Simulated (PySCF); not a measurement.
Intended: H7Ge3 (SMILES [GeH2][GeH2][GeH3]), doublet, at a GFN2-xTB geometry, HF/STO-3G (PySCF).

Here is a job for PySCF.
```python
from pyscf import gto, scf

mol = gto.M(
    atom='''
Ge
Ge 1 2.451777
Ge 2 2.410211 1 117.387123
H  1 1.569373 2 101.547634 3 -48.626175
H  1 1.569393 4 94.024829 2 -102.645986
H  2 1.529289 3 107.124525 1 -127.211748
H  2 1.529225 6 99.172015 3 111.162975
H  3 1.506729 2 113.467787 7 -53.252060
H  3 1.502972 8 105.482010 2 124.572843
H  3 1.502998 9 105.056230 8 -111.205339
''',
    basis='sto-3g',
    spin=1,
    verbose=4,
)

mf = scf.UHF(mol)
mf.kernel
print('E =', mf.e_tot)
```

It wrote (shortened):

```
PySCF version 2.14.0

[INPUT] verbose = 4
[INPUT] num. atoms = 10
[INPUT] num. electrons = 103
[INPUT] charge = 0
[INPUT] spin (= nelec alpha-beta = 2S) = 1
[INPUT] symmetry False subgroup None
[INPUT] Mole.unit = angstrom
[INPUT] Symbol           X                Y                Z      unit          X                Y                Z       unit  Magmom
[INPUT]  1 Ge     0.000000000000   0.000000000000   0.000000000000 AA    0.000000000000   0.000000000000   0.000000000000 Bohr   0.0
[INPUT]  2 Ge     2.451777000000   0.000000000000   0.000000000000 AA    4.633187048508   0.000000000000   0.000000000000 Bohr   0.0
[INPUT]  3 Ge     3.560474638846   0.000000000000   2.140071636684 AA    6.728321940879   0.000000000000   4.044149280282 Bohr   0.0
[INPUT]  4 H     -0.314161082072  -1.153840233592   1.016310554400 AA   -0.593678404112  -2.180442032994   1.920548605320 Bohr   0.0
[INPUT]  5 H     -0.313745997304   1.142133128440   1.029606601836 AA   -0.592894007583   2.158318810545   1.945674493514 Bohr   0.0
[INPUT]  6 H      3.029431084800  -1.163940208600  -0.806401757586 AA    5.724795063516  -2.199528219624  -1.523878468206 Bohr   0.0
[INPUT]  7 H      3.029487518052   1.164750811248  -0.805068447807 AA    5.724901706906   2.201060036624  -1.521358877883 Bohr   0.0
[INPUT]  8 H      5.063645722874  -0.010300372982   2.037101379326 AA    9.568903608057  -0.019464883917   3.849563694901 Bohr   0.0
[INPUT]  9 H      3.208520666116  -1.187434558093   2.991571727177 AA    6.063225323967  -2.243926105640   5.653251246356 Bohr   0.0
[INPUT] 10 H      3.223732987983   1.198194251975   2.982650168996 AA    6.091972446014   2.264258980260   5.636391944790 Bohr   0.0

nuclear repulsion = 722.255781215968
number of shells = 31
number of NR pGTOs = 183
number of NR cGTOs = 61
basis = sto-3g
ecp = {}
E = 0
```

**Question.** Diagnose this run.

**Answer.** mf.kernel was named but not called. No SCF is run; the script ends without an error and prints an energy of 0. Mend: mf.kernel().
```diff
 mf = scf.UHF(mol)
-mf.kernel
-print('E =', mf.e_tot)
+mf.kernel()
+mf.analyze()
```
The mended run converges to -6159.35488 Eh.
